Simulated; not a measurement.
Isolated molecules relaxed with PBE0-D4/def2-TZVP; ΔE leaves out vibrations. CCSD(T)/CBS is the MP2 limit (def2-TZVPP, def2-QZVPP) plus CCSD(T) − MP2 in def2-TZVPP, frozen cores. This one scheme is used for every species. Functionals use def2-TZVPP. B3LYP here is the variant with VWN-RPA as its local correlation; programs differ in this. Each species was taken in one conformer, which may not be the lowest. Close contacts that the SMILES don't draw, and that count in the energies: S···Al 2.54 Å in `[AlH2][O]CS`; S···Al 2.50 Å in `[AlH2][O]CS[SiH3]`.

Consider the ligand exchange at the Si–C bond: `O=C=C[SiH3]` + `[AlH2][O]CS` → `[AlH2][O]CS[SiH3]` + `C=C=O`.

| level | ΔE (kcal/mol) | difference from CCSD(T)/CBS |
| --- | --- | --- |
| PBE-D4 | -6.8 | -0.5 |
| ωB97X-V | -5.9 | 0.4 |
| ωB97M-V | -6.2 | 0.1 |
| B2PLYP | -4.8 | 1.5 |
| r2SCAN | -5.9 | 0.4 |
| PBE0 | -5.5 | 0.8 |
| B3LYP | -4.3 | 2.0 |
| HF/def2-TZVPP | -3.7 | 2.6 |
| CCSD/def2-TZVPP | -5.0 | 1.3 |
| CCSD(T)/def2-TZVPP | -5.4 | 0.9 |
| HF/def2-QZVPP | -3.7 | 2.6 |
| MP2/def2-QZVPP | -6.0 | 0.3 |
| SCS-MP2/def2-QZVPP | -5.4 | 0.9 |
| HF/CBS(def2) | -3.7 | 2.6 |
| MP2/CBS(def2) | -6.4 | -0.1 |
| CCSD/CBS(def2) | -6.0 | 0.3 |
| CCSD(T)/CBS | -6.3 | 0 |

Largest T1 diagnostic among the species: 0.016.

In def2-TZVPP, CCSD(T) changes the Hartree–Fock value by −1.6 kcal/mol (the triples alone add −0.3 kcal/mol) and MP2 changes it by −1.8 kcal/mol. The D4 term adds −2.1 kcal/mol with B3LYP and −1.2 kcal/mol with PBE0; it sums over pairs of atoms, weighted by their polarisabilities, and B3LYP, whose exchange is more repulsive, gets the larger term.

CCSD(T)/CBS has its own doubt, a few kJ/mol and more with outer-core shells, so smaller differences from it don't rank the levels.

Wall times of runs on species here (5 to 12 atoms): PBE-D4/def2-TZVPP single point (4 runs), 0.85 to 3.8 s each on 2 to 4 threads; wB97X-V/def2-TZVPP single point (4 runs), 2.4 to 12 s each on 2 to 4 threads; MP2/def2-QZVPP single point (3 runs), 22 to 34 s each on 2 to 4 threads; PBE0-D4/def2-TZVP vibrational analysis (3 runs), 21 s to 3.9 min each on 2 threads. They ran on AMD EPYC 7R43 or Arm Neoverse V1 (where recorded). Some hosts were shared, and the program was a development build.
